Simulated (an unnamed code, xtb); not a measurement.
One start relaxed at several levels (xtb for GFN2-xTB, else the unnamed code in def2-TZVP with def2 ECPs; the unnamed code runs restricted): Sn(Me)Cl3 (intended: SMILES [CH3][Sn]([Cl])([Cl])[Cl]), torsions set: H6-C1-Sn2-Cl3 = -60 deg.

```xyz
8

C      0.2496    -0.9566     0.8661
Sn    -0.1765     0.6595    -0.5913
Cl     0.5818     2.7300     0.1383
Cl     0.8501     0.2672    -2.6422
Cl    -2.4461     0.8877    -1.0185
H      1.3227    -1.0005     0.9996
H     -0.2499    -0.7037     1.7942
H     -0.1318    -1.8835     0.4537
```
Charge 0, spin multiplicity 1.

Bonds are judged by distance (1.2 times the sum of covalent radii, 1.32 for bridging hydrogen, 1.5 where pieces are held stiffly; atoms across a flat four-ring of two O, N, S or halogen bridges, and doubly bridged s-block atoms, are not joined).

| level | first stationary point | lowering from it (kcal/mol) | final structure | point group | Cl–Sn bonds (Å) | C–Sn bonds (Å) | C–H bonds (Å) | lowest mode (cm⁻¹) | rough cost (core-s, shared machine) |
|---|---|---|---|---|---|---|---|---|---|
| GFN2-xTB | very flat minimum (lowest mode 12 cm⁻¹; its symmetry is not resolved) | 0.0 | same bonds | C3v | 2.326 | 2.218 | 1.083 | 12 | - |
| PBE-D3(BJ) | minimum | 0.0 | same bonds | C3v | ___ | ___ | ___ | 57 | 300 |

Problem. Estimate the withheld PBE-D3(BJ) entries.

Solution. 
- PBE-D3(BJ), Cl–Sn bonds (Å): 2.335
- PBE-D3(BJ), C–Sn bonds (Å): 2.138
- PBE-D3(BJ), C–H bonds (Å): 1.095
